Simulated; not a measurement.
All-electron atom: Hs+ in [Rn] 5f14 6d5 7s2.

Method: scalar-relativistic Kohn-Sham, Slater X-alpha with alpha = 0.667, spin-unpolarised, spherical densities, point nucleus; computed with a radial shooting solver on a logarithmic mesh with Libxc functionals.

Energy parts (hartree):
part                    energy
total              -42592.5899
kinetic             55415.6961
electron-nucleus  -112699.0520
Hartree             15296.4463
exchange             -605.6803

Orbitals (lengths in bohr, moments of r in powers of bohr):
orbital,occ.,eigenvalue (hartree),<r>,<r^4>,<1/r>
1s,2,-6432.593,0.01045,7.711e-08,173.7
2s,2,-1286.671,0.04389,9.641e-06,40.88
2p,6,-985.8013,0.04360,0.00001109,29.83
3s,2,-341.1344,0.1143,0.0003425,14.64
3p,6,-260.5694,0.1232,0.0004880,11.65
3d,10,-208.9488,0.1133,0.0003893,10.55
4s,2,-95.38779,0.2443,0.006468,6.400
4p,6,-69.33936,0.2722,0.01022,5.264
4d,10,-49.69017,0.2810,0.01244,4.724
4f,14,-30.86991,0.2680,0.01165,4.375
5s,2,-23.91274,0.4857,0.09666,3.013
5p,6,-15.33690,0.5601,0.1750,2.480
5d,10,-8.31701,0.6371,0.3128,2.105
5f,14,-1.88765,0.8020,1.016,1.627
6s,2,-4.20452,1.021,1.908,1.328
6p,6,-2.04913,1.290,5.143,1.013
6d,5,-0.47878,1.971,36.10,0.6527
7s,2,-0.54666,2.611,88.29,0.4841

The highest occupied level is 6d at -13.028 eV. For comparison, the ionisation energy in NIST's Atomic Spectra Database is 18.2 eV (semi-empirical). In exact Kohn-Sham theory the highest level is minus the ionisation energy, but local and semilocal functionals leave it too shallow, through self-interaction and a potential that decays too fast; potentials with the right tail come closer.

Beside tabulated values, note that spin-unpolarised runs miss the spin-polarisation part of the exchange energy of open shells, and scalar-relativistic runs lack spin-orbit coupling.

The calculation behind this took 0.22 s on one thread (processor not recorded).
